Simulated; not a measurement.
Molecular dynamics of B₂H₆OSi

input.yaml

```yaml
crystal:
  periodic: [false, false, false]
  atoms:
    - { symbol: B, position_ang: [-1.56722, 1.330758, 0.664107] }
    - { symbol: O, position_ang: [-0.263947, 1.110014, 0.325031] }
    - { symbol: Si, position_ang: [0.375323, -0.085729, -0.714851] }
    - { symbol: B, position_ang: [1.536511, -1.425486, 0.243115] }
    - { symbol: H, position_ang: [-2.451378, 0.644346, 0.191498] }
    - { symbol: H, position_ang: [-1.794581, 2.225913, 1.444872] }
    - { symbol: H, position_ang: [-0.750825, -0.788354, -1.430423] }
    - { symbol: H, position_ang: [1.194778, 0.643066, -1.744743] }
    - { symbol: H, position_ang: [2.062626, -2.297404, -0.405791] }
    - { symbol: H, position_ang: [1.741813, -1.408324, 1.430085] }
basis:
  gaussian: { orbitals: "6-31G*" }
hamiltonian:
  xc: revpbe
  dispersion: d4
md:
  timestep: 0.5
  n_steps: 150
  ensemble: nve
  temperature: 700.0
  initial_velocities: maxwell_boltzmann
  seed: 942872
  masses: [{ species: H, mass: 10.0 }]
scf:
  lower_state_search: "off"
```

Run as:

```bash
$ dft run input.yaml --threads 1 --pin off --max-ram 2048MiB --backend cpu --events-out ev --progress --plain --runs-dir out
```

It starts from a relaxed structure.

Output, in part (one step line in 3, the closing report, with atoms numbered from 0):

```
md step     0: t =     0.00 fs  T =   700.0 K  F+E_penalty+E_count = -11372.50648926 eV  E_kin = 0.723856 eV  conserved = -11371.78263327 eV  (17 SCF iters)
md step     3: t =     1.50 fs  T =   675.4 K  F+E_penalty+E_count = -11372.48109108 eV  E_kin = 0.698467 eV  conserved = -11371.78262380 eV  (20 SCF iters)
md step     6: t =     3.00 fs  T =   607.0 K  F+E_penalty+E_count = -11372.41012916 eV  E_kin = 0.627641 eV  conserved = -11371.78248769 eV  (20 SCF iters)
md step     9: t =     4.50 fs  T =   514.2 K  F+E_penalty+E_count = -11372.31400250 eV  E_kin = 0.531736 eV  conserved = -11371.78226686 eV  (20 SCF iters)
md step    12: t =     6.00 fs  T =   427.1 K  F+E_penalty+E_count = -11372.22371844 eV  E_kin = 0.441639 eV  conserved = -11371.78207918 eV  (20 SCF iters)
md step    15: t =     7.50 fs  T =   370.4 K  F+E_penalty+E_count = -11372.16503119 eV  E_kin = 0.382992 eV  conserved = -11371.78203905 eV  (20 SCF iters)
md step    18: t =     9.00 fs  T =   349.6 K  F+E_penalty+E_count = -11372.14362307 eV  E_kin = 0.361471 eV  conserved = -11371.78215199 eV  (20 SCF iters)
md step    21: t =    10.50 fs  T =   350.3 K  F+E_penalty+E_count = -11372.14458793 eV  E_kin = 0.362279 eV  conserved = -11371.78230895 eV  (19 SCF iters)
md step    24: t =    12.00 fs  T =   352.2 K  F+E_penalty+E_count = -11372.14661200 eV  E_kin = 0.364220 eV  conserved = -11371.78239228 eV  (19 SCF iters)
md step    27: t =    13.50 fs  T =   343.5 K  F+E_penalty+E_count = -11372.13756555 eV  E_kin = 0.355199 eV  conserved = -11371.78236678 eV  (20 SCF iters)
md step    30: t =    15.00 fs  T =   326.5 K  F+E_penalty+E_count = -11372.11990397 eV  E_kin = 0.337629 eV  conserved = -11371.78227527 eV  (20 SCF iters)
md step    33: t =    16.50 fs  T =   312.6 K  F+E_penalty+E_count = -11372.10539427 eV  E_kin = 0.323208 eV  conserved = -11371.78218656 eV  (20 SCF iters)
md step    36: t =    18.00 fs  T =   313.0 K  F+E_penalty+E_count = -11372.10580350 eV  E_kin = 0.323653 eV  conserved = -11371.78215026 eV  (20 SCF iters)
md step    39: t =    19.50 fs  T =   332.5 K  F+E_penalty+E_count = -11372.12604449 eV  E_kin = 0.343868 eV  conserved = -11371.78217660 eV  (20 SCF iters)
md step    42: t =    21.00 fs  T =   367.6 K  F+E_penalty+E_count = -11372.16242124 eV  E_kin = 0.380174 eV  conserved = -11371.78224760 eV  (20 SCF iters)
md step    45: t =    22.50 fs  T =   408.7 K  F+E_penalty+E_count = -11372.20491417 eV  E_kin = 0.422579 eV  conserved = -11371.78233483 eV  (20 SCF iters)
md step    48: t =    24.00 fs  T =   443.6 K  F+E_penalty+E_count = -11372.24113952 eV  E_kin = 0.458729 eV  conserved = -11371.78241007 eV  (20 SCF iters)
md step    51: t =    25.50 fs  T =   462.2 K  F+E_penalty+E_count = -11372.26035890 eV  E_kin = 0.477909 eV  conserved = -11371.78244990 eV  (19 SCF iters)
md step    54: t =    27.00 fs  T =   458.8 K  F+E_penalty+E_count = -11372.25689623 eV  E_kin = 0.474459 eV  conserved = -11371.78243745 eV  (20 SCF iters)
md step    57: t =    28.50 fs  T =   435.2 K  F+E_penalty+E_count = -11372.23241167 eV  E_kin = 0.450040 eV  conserved = -11371.78237125 eV  (20 SCF iters)
md step    60: t =    30.00 fs  T =   400.0 K  F+E_penalty+E_count = -11372.19592181 eV  E_kin = 0.413647 eV  conserved = -11371.78227476 eV  (20 SCF iters)
md step    63: t =    31.50 fs  T =   365.8 K  F+E_penalty+E_count = -11372.16043341 eV  E_kin = 0.378240 eV  conserved = -11371.78219341 eV  (20 SCF iters)
md step    66: t =    33.00 fs  T =   342.8 K  F+E_penalty+E_count = -11372.13667330 eV  E_kin = 0.354501 eV  conserved = -11371.78217248 eV  (19 SCF iters)
md step    69: t =    34.50 fs  T =   333.7 K  F+E_penalty+E_count = -11372.12728797 eV  E_kin = 0.345070 eV  conserved = -11371.78221843 eV  (20 SCF iters)
md step    72: t =    36.00 fs  T =   332.3 K  F+E_penalty+E_count = -11372.12594206 eV  E_kin = 0.343648 eV  conserved = -11371.78229384 eV  (20 SCF iters)
md step    75: t =    37.50 fs  T =   328.8 K  F+E_penalty+E_count = -11372.12236266 eV  E_kin = 0.340019 eV  conserved = -11371.78234414 eV  (20 SCF iters)
md step    78: t =    39.00 fs  T =   316.4 K  F+E_penalty+E_count = -11372.10956474 eV  E_kin = 0.327227 eV  conserved = -11371.78233771 eV  (20 SCF iters)
md step    81: t =    40.50 fs  T =   295.8 K  F+E_penalty+E_count = -11372.08815437 eV  E_kin = 0.305872 eV  conserved = -11371.78228208 eV  (20 SCF iters)
md step    84: t =    42.00 fs  T =   273.9 K  F+E_penalty+E_count = -11372.06540992 eV  E_kin = 0.283197 eV  conserved = -11371.78221317 eV  (20 SCF iters)
md step    87: t =    43.50 fs  T =   259.5 K  F+E_penalty+E_count = -11372.05051923 eV  E_kin = 0.268349 eV  conserved = -11371.78217015 eV  (20 SCF iters)
md step    90: t =    45.00 fs  T =   258.4 K  F+E_penalty+E_count = -11372.04935298 eV  E_kin = 0.267182 eV  conserved = -11371.78217122 eV  (20 SCF iters)
md step    93: t =    46.50 fs  T =   270.4 K  F+E_penalty+E_count = -11372.06186398 eV  E_kin = 0.279656 eV  conserved = -11371.78220840 eV  (20 SCF iters)
md step    96: t =    48.00 fs  T =   290.9 K  F+E_penalty+E_count = -11372.08309581 eV  E_kin = 0.300839 eV  conserved = -11371.78225681 eV  (20 SCF iters)
md step    99: t =    49.50 fs  T =   313.5 K  F+E_penalty+E_count = -11372.10645111 eV  E_kin = 0.324158 eV  conserved = -11371.78229299 eV  (20 SCF iters)
md step   102: t =    51.00 fs  T =   333.3 K  F+E_penalty+E_count = -11372.12692258 eV  E_kin = 0.344617 eV  conserved = -11371.78230564 eV  (20 SCF iters)
md step   105: t =    52.50 fs  T =   348.5 K  F+E_penalty+E_count = -11372.14265205 eV  E_kin = 0.360353 eV  conserved = -11371.78229930 eV  (20 SCF iters)
md step   108: t =    54.00 fs  T =   359.8 K  F+E_penalty+E_count = -11372.15438390 eV  E_kin = 0.372094 eV  conserved = -11371.78228974 eV  (20 SCF iters)
md step   111: t =    55.50 fs  T =   368.6 K  F+E_penalty+E_count = -11372.16344268 eV  E_kin = 0.381151 eV  conserved = -11371.78229169 eV  (20 SCF iters)
md step   114: t =    57.00 fs  T =   374.6 K  F+E_penalty+E_count = -11372.16968929 eV  E_kin = 0.387380 eV  conserved = -11371.78230921 eV  (20 SCF iters)
md step   117: t =    58.50 fs  T =   375.9 K  F+E_penalty+E_count = -11372.17105399 eV  E_kin = 0.388724 eV  conserved = -11371.78232968 eV  (20 SCF iters)
md step   120: t =    60.00 fs  T =   370.2 K  F+E_penalty+E_count = -11372.16511729 eV  E_kin = 0.382782 eV  conserved = -11371.78233547 eV  (20 SCF iters)
md step   123: t =    61.50 fs  T =   356.8 K  F+E_penalty+E_count = -11372.15132574 eV  E_kin = 0.369004 eV  conserved = -11371.78232148 eV  (20 SCF iters)
md step   126: t =    63.00 fs  T =   337.9 K  F+E_penalty+E_count = -11372.13170192 eV  E_kin = 0.349402 eV  conserved = -11371.78230005 eV  (20 SCF iters)
md step   129: t =    64.50 fs  T =   316.2 K  F+E_penalty+E_count = -11372.10928373 eV  E_kin = 0.326994 eV  conserved = -11371.78228942 eV  (20 SCF iters)
md step   132: t =    66.00 fs  T =   293.5 K  F+E_penalty+E_count = -11372.08576092 eV  E_kin = 0.303465 eV  conserved = -11371.78229592 eV  (20 SCF iters)
md step   135: t =    67.50 fs  T =   269.3 K  F+E_penalty+E_count = -11372.06077380 eV  E_kin = 0.278471 eV  conserved = -11371.78230284 eV  (20 SCF iters)
md step   138: t =    69.00 fs  T =   243.5 K  F+E_penalty+E_count = -11372.03407786 eV  E_kin = 0.251795 eV  conserved = -11371.78228272 eV  (20 SCF iters)
md step   141: t =    70.50 fs  T =   219.3 K  F+E_penalty+E_count = -11372.00901362 eV  E_kin = 0.226789 eV  conserved = -11371.78222478 eV  (20 SCF iters)
md step   144: t =    72.00 fs  T =   204.6 K  F+E_penalty+E_count = -11371.99369168 eV  E_kin = 0.211536 eV  conserved = -11371.78215543 eV  (20 SCF iters)
md step   147: t =    73.50 fs  T =   208.2 K  F+E_penalty+E_count = -11371.99742134 eV  E_kin = 0.215297 eV  conserved = -11371.78212410 eV  (19 SCF iters)
md step   150: t =    75.00 fs  T =   234.2 K  F+E_penalty+E_count = -11372.02431014 eV  E_kin = 0.242151 eV  conserved = -11371.78215925 eV  (19 SCF iters)
Total energy: -11372.02435455 eV, -417.9141867947 hartree
Atom 0 at    -1.617406     1.316454     0.660647 Å, force     0.241794    -0.038628    -0.984437 eV/Å
Atom 1 at    -0.288600     1.223572     0.245548 Å, force    -0.827106    -0.048525     0.849701 eV/Å
Atom 2 at     0.423850    -0.027615    -0.665937 Å, force    -1.392742    -0.614400     0.158185 eV/Å
Atom 3 at     1.561868    -1.378389     0.211880 Å, force     0.344148     0.774662     1.903703 eV/Å
Atom 4 at    -2.502797     0.742752     0.042744 Å, force     0.305758    -0.243656     0.067363 eV/Å
Atom 5 at    -1.991921     2.045284     1.541915 Å, force     0.501889     0.178718     0.231414 eV/Å
Atom 6 at    -0.664044    -0.810369    -1.410640 Å, force     0.162384     0.313704     0.271675 eV/Å
Atom 7 at     1.251115     0.560002    -1.676079 Å, force     0.843214     0.726392    -1.014688 eV/Å
Atom 8 at     1.616253    -2.425511    -0.208027 Å, force    -0.067421    -1.882699    -1.594207 eV/Å
Atom 9 at     2.223821    -1.473257     1.222881 Å, force    -0.111919     0.834431     0.111291 eV/Å
Dipole moment:     0.172865    -0.202673    -0.079506 e Å
```

All steps were run. The conserved energy stayed within 0.06 meV per atom of its start (net change 0.047 meV per atom), so the integration is sound. The temperature averaged 0.43 of the 700 K drawn at the start: a run that starts near a minimum puts about half its kinetic energy into the potential. A run of 0.075 ps of so small a system gives no equilibrium averages.

The same pairs are bonded in the first frame and the last. Pairs count as bonded within 1.25 times the sum of covalent radii (0.12 Å more for H–H).

Last frame:

```xyz
10
Properties=species:S:1:pos:R:3
B -1.617 1.317 0.661
O -0.289 1.224 0.245
Si 0.424 -0.028 -0.666
B 1.562 -1.378 0.212
H -2.503 0.743 0.043
H -1.992 2.045 1.542
H -0.664 -0.810 -1.411
H 1.251 0.560 -1.676
H 1.616 -2.425 -0.208
H 2.224 -1.473 1.223
```

Run time: 120 s on 1 thread of Intel(R) Xeon(R) 6975P-C (Granite Rapids) (shared host), peak memory 0.11 GiB.
